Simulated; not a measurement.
Born–Oppenheimer molecular dynamics of FH₃NOSi (7 atoms, charge 0, multiplicity 2). It starts from a relaxed structure.

All numbers below come from UKS PBE0/def2-SVP.

| Property | Result |
| --- | --- |
| ensemble | NVE (velocity Verlet) |
| time step | 0.5 fs |
| steps asked | 250 |
| starting velocities drawn for | 1500 K |
| seed | 495371 |

Frames 5 fs apart, positions in Å, forces in eV/Å.

Velocities at 20 fs (Å/ps):

```
N 2.58 2.73 7.76
Si -4.24 -1.92 -5.66
O -1.81 -1.60 -0.50
F 5.57 0.66 3.81
H 40.31 -18.83 -0.79
H -22.72 35.57 -22.44
H -11.37 11.76 9.24
```

```xyz
7
Properties=species:S:1:pos:R:3:forces:R:3 time_fs=20 energy_less_start_eV=0.547 T=655
N -0.593 0.994 -1.174 1.06 -2.60 1.08
Si -0.120 -0.149 0.284 0.04 0.84 -0.11
O 1.501 -0.513 0.270 0.12 0.51 -1.24
F -0.886 -1.586 0.506 0.11 0.91 -0.86
H -1.052 1.807 -0.780 -0.43 0.58 0.45
H -0.383 0.551 1.571 -0.06 0.02 -0.12
H 2.086 -0.307 -0.494 -0.84 -0.26 0.80
7
Properties=species:S:1:pos:R:3:forces:R:3 time_fs=25 energy_less_start_eV=0.539 T=669
N -0.568 0.979 -1.132 -0.13 -0.22 0.91
Si -0.140 -0.154 0.256 0.50 1.63 0.74
O 1.486 -0.519 0.266 -0.95 0.20 -0.08
F -0.858 -1.578 0.520 -0.31 0.28 -0.71
H -0.949 1.879 -0.684 0.53 -1.47 -0.54
H -0.494 0.704 1.442 0.16 -0.54 0.04
H 2.027 -0.244 -0.471 0.21 0.11 -0.36
7
Properties=species:S:1:pos:R:3:forces:R:3 time_fs=30 energy_less_start_eV=0.592 T=585
N -0.539 0.947 -1.081 0.34 -1.90 -1.74
Si -0.156 -0.145 0.235 0.91 0.85 1.47
O 1.460 -0.521 0.257 -0.45 0.33 -0.31
F -0.835 -1.566 0.525 -0.65 -0.22 -0.63
H -0.813 1.793 -0.630 -0.40 1.30 0.57
H -0.575 0.746 1.335 0.08 -0.38 0.75
H 1.977 -0.182 -0.477 0.18 0.02 -0.11
7
Properties=species:S:1:pos:R:3:forces:R:3 time_fs=35 energy_less_start_eV=0.697 T=425
N -0.510 0.897 -1.052 -1.06 2.45 -1.45
Si -0.165 -0.130 0.227 0.69 -0.49 3.29
O 1.429 -0.517 0.242 0.97 0.75 -1.11
F -0.819 -1.557 0.522 -0.80 -0.49 -0.64
H -0.699 1.830 -0.535 0.43 -1.46 -1.21
H -0.632 0.692 1.382 0.15 -0.32 0.36
H 1.952 -0.120 -0.489 -0.38 -0.45 0.77
7
Properties=species:S:1:pos:R:3:forces:R:3 time_fs=40 energy_less_start_eV=0.644 T=506
N -0.493 0.871 -1.055 -0.67 -0.59 -2.71
Si -0.168 -0.119 0.246 0.01 -1.09 3.63
O 1.406 -0.506 0.218 0.30 -0.33 0.77
F -0.813 -1.554 0.510 -0.84 -0.66 -0.69
H -0.544 1.751 -0.605 -0.10 2.11 0.36
H -0.652 0.569 1.507 0.31 0.00 -0.34
H 1.928 -0.101 -0.446 1.00 0.56 -1.02
7
Properties=species:S:1:pos:R:3:forces:R:3 time_fs=45 energy_less_start_eV=0.478 T=765
N -0.490 0.853 -1.094 -0.26 2.36 0.14
Si -0.171 -0.115 0.295 -0.11 -0.35 1.35
O 1.397 -0.494 0.194 2.16 0.63 -0.85
F -0.818 -1.560 0.490 -0.85 -0.73 -0.66
H -0.382 1.880 -0.722 -0.25 -1.94 -0.95
H -0.607 0.453 1.579 0.08 0.58 0.16
H 1.989 -0.058 -0.462 -0.78 -0.56 0.80
7
Properties=species:S:1:pos:R:3:forces:R:3 time_fs=50 energy_less_start_eV=0.363 T=942
N -0.493 0.858 -1.136 -0.69 -2.80 0.73
Si -0.174 -0.115 0.355 0.39 0.46 -0.80
O 1.411 -0.477 0.167 0.08 -0.33 0.83
F -0.833 -1.574 0.462 -0.61 -0.13 -0.44
H -0.264 1.804 -0.972 0.42 2.05 0.33
H -0.537 0.456 1.670 0.04 0.33 -0.08
H 2.003 -0.050 -0.432 0.36 0.42 -0.56
7
Properties=species:S:1:pos:R:3:forces:R:3 time_fs=55 energy_less_start_eV=0.545 T=660
N -0.503 0.840 -1.163 0.51 0.86 1.36
Si -0.174 -0.111 0.409 0.98 0.70 -1.90
O 1.431 -0.463 0.147 -0.23 -0.09 0.68
F -0.856 -1.589 0.428 -0.17 0.85 -0.10
H -0.116 1.867 -1.207 -0.81 -2.21 0.50
H -0.460 0.533 1.739 -0.03 -0.21 -0.49
H 2.020 -0.003 -0.453 -0.24 0.11 -0.06
7
Properties=species:S:1:pos:R:3:forces:R:3 time_fs=60 energy_less_start_eV=0.672 T=464
N -0.510 0.819 -1.165 -1.47 -3.67 2.31
Si -0.166 -0.102 0.446 1.05 -0.19 -3.66
O 1.448 -0.449 0.138 0.00 0.41 0.22
F -0.881 -1.593 0.393 0.27 1.65 0.26
H -0.070 1.674 -1.334 1.19 2.31 0.00
H -0.395 0.575 1.721 -0.29 -0.05 0.27
H 1.983 0.074 -0.493 -0.75 -0.45 0.58
7
Properties=species:S:1:pos:R:3:forces:R:3 time_fs=65 energy_less_start_eV=0.610 T=560
N -0.529 0.763 -1.135 0.88 1.04 0.79
Si -0.149 -0.095 0.454 0.40 -0.74 -2.87
O 1.460 -0.435 0.138 -0.94 -0.80 1.63
F -0.903 -1.578 0.361 0.52 1.80 0.48
H 0.070 1.646 -1.390 -1.26 -1.82 0.93
H -0.390 0.596 1.740 -0.21 -0.22 -0.04
H 1.866 0.126 -0.496 0.59 0.73 -0.92
7
Properties=species:S:1:pos:R:3:forces:R:3 time_fs=70 energy_less_start_eV=0.488 T=750
N -0.545 0.708 -1.086 -1.97 -2.01 1.16
Si -0.129 -0.093 0.438 -0.76 -1.14 -1.03
O 1.465 -0.423 0.151 0.72 0.93 -0.52
F -0.919 -1.540 0.335 0.47 1.15 0.54
H 0.066 1.432 -1.302 1.62 2.35 -0.66
H -0.433 0.569 1.750 0.01 -0.24 -0.42
H 1.779 0.203 -0.548 -0.09 -1.04 0.93
7
Properties=species:S:1:pos:R:3:forces:R:3 time_fs=75 energy_less_start_eV=0.563 T=632
N -0.574 0.644 -1.028 1.00 3.16 -2.13
Si -0.115 -0.102 0.413 -0.44 -1.61 0.83
O 1.476 -0.406 0.167 0.38 -0.48 0.93
F -0.928 -1.489 0.316 0.00 -0.36 0.47
H 0.161 1.423 -1.258 -1.76 -1.33 0.28
H -0.478 0.498 1.690 0.02 0.31 0.35
H 1.740 0.171 -0.535 0.81 0.32 -0.73
```

Of the whole run (125 fs, mean temperature of the second half 743 K): The conserved energy stayed within 0.5 meV per atom of its start (net change 0.24 meV per atom), so the integration is sound. Over the second half the temperature averaged 0.50 of the 1500 K drawn at the start: a run that starts near a minimum puts about half its kinetic energy into the potential. A run of 0.12 ps of so small a system gives no equilibrium averages.

Time of the run: 14 min on 2 threads of Arm Neoverse N1, with other jobs on the host, peak memory 0.21 GiB.
